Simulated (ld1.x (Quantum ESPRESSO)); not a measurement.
Building the RRKJ potential for neodymium (PBE, non-relativistic).

ld1.x (Quantum ESPRESSO) 7.5 was run on this input:

```
&input
   title='Nd', zed=60., rel=0, dft='PBE', iswitch=3,
   config='[Xe] 4f4 5d0.5 6s1.5 6p0',
   nld=4, rlderiv=4.55, eminld=-2.0, emaxld=5.0, deld=0.02
 /
 &inputp
   pseudotype=2, tm=.false., lloc=1,
   nlcc=.true., rcore=0.85,
   file_pseudopw='Nd.UPF', file_wfcaegen='ae.wfc', file_wfcncgen='nc.wfc', file_beta='beta', file_chi='chi'
 /
4
6S  1  0   1.50   0.00  4.10  4.10  0.0
5D  3  2   0.50   0.00  2.35  2.35  0.0
4F  4  3   4.00   0.00  1.55  1.55  0.0
6P  2  1   0.00   0.00  4.20  4.20  0.0
 &test
   configts(1)='4f4 5d0.5 6s1.5 6p0'
 /
```

Command:

```bash
ld1.x < Nd.in > Nd.out
```

Resulting log (shortened: banner, matrices, multipoles, cross overlaps and the repeated all-electron block are left out):

```
[... start of the log left out ...]
     s(3P/3P) =  1.000000  <r> =   0.2713  <r2> =    0.0852  r(max) =   0.2449
     s(4S/4S) =  1.000000  <r> =   0.6396  <r2> =    0.4613  r(max) =   0.5949
     s(4P/4P) =  1.000000  <r> =   0.6578  <r2> =    0.4917  r(max) =   0.6024
     s(3D/3D) =  1.000000  <r> =   0.2425  <r2> =    0.0691  r(max) =   0.1980
     s(5S/5S) =  1.000000  <r> =   1.5613  <r2> =    2.7424  r(max) =   1.3919
     s(5P/5P) =  1.000000  <r> =   1.7727  <r2> =    3.5734  r(max) =   1.5383
     s(4D/4D) =  1.000000  <r> =   0.7059  <r2> =    0.5778  r(max) =   0.6176
     s(4F/4F) =  1.000000  <r> =   1.0399  <r2> =    1.4839  r(max) =   0.6493
     s(5D/5D) =  1.000000  <r> =   3.3056  <r2> =   13.7090  r(max) =   2.2104
     s(6S/6S) =  1.000000  <r> =   4.8049  <r2> =   26.2156  r(max) =   4.1295
     s(6P/6P) =  1.000000  <r> =   6.4265  <r2> =   47.3843  r(max) =   5.3024

     ------------------------ End of All-electron run ------------------------

     --------------------- Generating NC pseudopotential ---------------------

      Generating local pot.: lloc=1, matching radius rcloc =   4.2000

      Computing core charge for nlcc:

       r > 0.85 : true rho core
       r < 0.85 : rho core = a sin(br)/r    a=  41.11  b=   2.99

      Integrated core pseudo-charge :  23.79
     Message from routine compute phi:
     negative determinant

      ld=   0.006628 f2ae  0.127259 faenor  0.366874
           0        1258        1257   100.04853695435048

 %%%%%%%%%%%%%%%%%%%%%%%%%%%%%%%%%%%%%%%%%%%%%%%%%%%%%%%%%%%%%%%%%%%%%%%%%%%%%%
     Error in routine compute_chi (1):
     n is too large
 %%%%%%%%%%%%%%%%%%%%%%%%%%%%%%%%%%%%%%%%%%%%%%%%%%%%%%%%%%%%%%%%%%%%%%%%%%%%%%

     stopping ...
```

The run stopped because the Bessel-function wave could not be built (negative determinant in compute_phi), and the routine for χ then failed on it.

The run took about 0.08 s on one core of a shared server CPU.
